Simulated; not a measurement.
Fm, configuration [Rn] 5f12 7s2. Calculated with a radial shooting solver on a logarithmic mesh with Libxc functionals: scalar-relativistic Kohn-Sham, PBE, spin-unpolarised, spherical densities, finite nucleus; Fermi nuclear charge, rms radius 5.89 fm (estimated from 0.836 A^(1/3) + 0.57 fm).

Normalised radial functions P(r) = r R(r), r in bohr:

r,7s
0.0005003,0.0162
0.000689,0.0198
0.0009565,0.0240
0.001317,0.0285
0.001814,0.0331
0.002498,0.0374
0.003468,0.0403
0.004776,0.0404
0.006577,0.0357
0.009057,0.0240
0.01257,0.0033
0.01731,-0.0238
0.02384,-0.0500
0.03284,-0.0595
0.04558,-0.0334
0.06277,0.0272
0.08645,0.0803
0.119,0.0554
0.1653,-0.0568
0.2276,-0.1130
0.3134,0.0084
0.4316,0.1573
0.5992,0.0586
0.8251,-0.1921
1.136,-0.2296
1.565,0.0430
2.172,0.3967
2.992,0.5671
4.12,0.5072
5.673,0.3049
7.876,0.1164
10.85,0.0263

7s: eigenvalue -4.036 eV, 6 radial nodes at r = 0.0131, 0.0551, 0.142, 0.309, 0.646, 1.51 bohr, <r> = 3.86 bohr, 90 % of the charge inside 5.75 bohr.

The calculation behind this needed 0.25 s of wall time on one thread (processor not recorded).
